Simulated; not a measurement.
Results of a calculation; reference values are marked as such.
Species: neutral thallium. Configuration: [Hg] 6p1. Level of theory: Dirac Kohn-Sham, PBE, spin-unpolarised, spherical densities, finite nucleus; open shells fill j = l - 1/2 first; Fermi nuclear charge, rms radius 5.4759 fm (a radial shooting solver on a logarithmic mesh with Libxc functionals).

Spin-orbit splittings of the eigenvalues, e(l+1/2) - e(l-1/2), with zeta = 2 splitting/(2l+1) and mean radii in bohr:

\begin{tabular}{lrrrrr}
shell & occ. & splitting (eV) & zeta (eV) & <r> j=l-1/2 & <r> j=l+1/2 \\ \hline
2p & 6 & 2065 & 1377 & 0.05589 & 0.06468 \\
3p & 6 & 459.2 & 306.1 & 0.1674 & 0.1835 \\
3d & 10 & 98.07 & 39.23 & 0.1595 & 0.1644 \\
4p & 6 & 111.6 & 74.42 & 0.3931 & 0.4274 \\
4d & 10 & 20.83 & 8.332 & 0.4333 & 0.4445 \\
4f & 14 & 4.599 & 1.314 & 0.4645 & 0.4710 \\
5p & 6 & 20.21 & 13.47 & 0.9419 & 1.036 \\
5d & 10 & 2.192 & 0.8768 & 1.360 & 1.418 \\
6p & 1 & 0.9906 & 0.6604 & 3.469 & 4.138 \\
\end{tabular}

Time and hardware: the calculation behind this needed 0.25 s of wall time on one thread (processor not recorded).
